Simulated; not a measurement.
Species: Am+. Configuration: [Rn] 5f7 7s1.

All-electron calculation, scalar-relativistic Kohn-Sham, OLYP, spin-unpolarised, spherical densities, finite nucleus; Fermi nuclear charge, rms radius 5.9048 fm. Program: a radial shooting solver on a logarithmic mesh with Libxc functionals.

Energy parts (eV):
| part | energy |
|---|---|
| total | -826561.24 |
| kinetic | 984101.83 |
| electron-nucleus | -2102813.84 |
| Hartree | 306030.96 |
| exchange-correlation | -13880.19 |

Orbitals (lengths in bohr, moments of r in powers of bohr; <r^-3> diverges for s and p1/2; r(max) is where P^2 peaks; r(90%) holds 90 % of the orbital's charge):
orbital  occ.  eigenvalue (eV)    r(max)   <1/r>  r(90%)  <r^-3>
1s          2        -125392.7  0.007664   129.9  0.0242       -
2s          2        -23754.47   0.04596   30.66  0.0854       -
2p          6        -19525.34   0.03962   25.17  0.0840   54490
3s          2        -6066.019    0.1303   11.28   0.207       -
3p          6        -4900.363    0.1338   9.739   0.218   13390
3d         10        -3935.851    0.1095   9.003   0.205    1446
4s          2        -1578.642    0.2896   4.934   0.434       -
4p          6        -1197.997    0.3110   4.306   0.474    3584
4d         10        -831.3268    0.3137   3.891   0.503   355.1
4f         14        -448.7446    0.2705   3.552   0.514   80.57
5s          2        -359.1404    0.5963   2.252   0.882       -
5p          6        -239.3628    0.6640   1.933    1.00   881.3
5d         10        -117.7069    0.7461   1.612    1.20   71.97
6s          2         -57.0915     1.265  0.9531    1.97       -
6p          6         -29.1751     1.527  0.7446    2.51   134.1
5f          7          -8.8681    0.9540   1.021    2.18   7.318
7s          1          -8.6180     3.269  0.3297    5.56       -

The highest occupied level is 7s at -8.618 eV. For comparison, the ionisation energy in NIST's Atomic Spectra Database is 11.7 eV (semi-empirical). In exact Kohn-Sham theory the highest level is minus the ionisation energy, but local and semilocal functionals leave it too shallow, through self-interaction and a potential that decays too fast; potentials with the right tail come closer. The density falls to 0.001 e/bohr^3 at r = 4.52 bohr. The electron density at the nucleus is 8.758e+06 e/bohr^3 (large components only). Summed over all electrons, <r^2> = 72.90 bohr^2, which gives a Langevin (diamagnetic) susceptibility term of -57.7 x 10^-6 cm^3/mol.

Beside tabulated values, note that spin-unpolarised runs miss the spin-polarisation part of the exchange energy of open shells, and scalar-relativistic runs lack spin-orbit coupling.

Timing: the run behind this needed 0.25 s of wall time on one thread (processor not recorded).
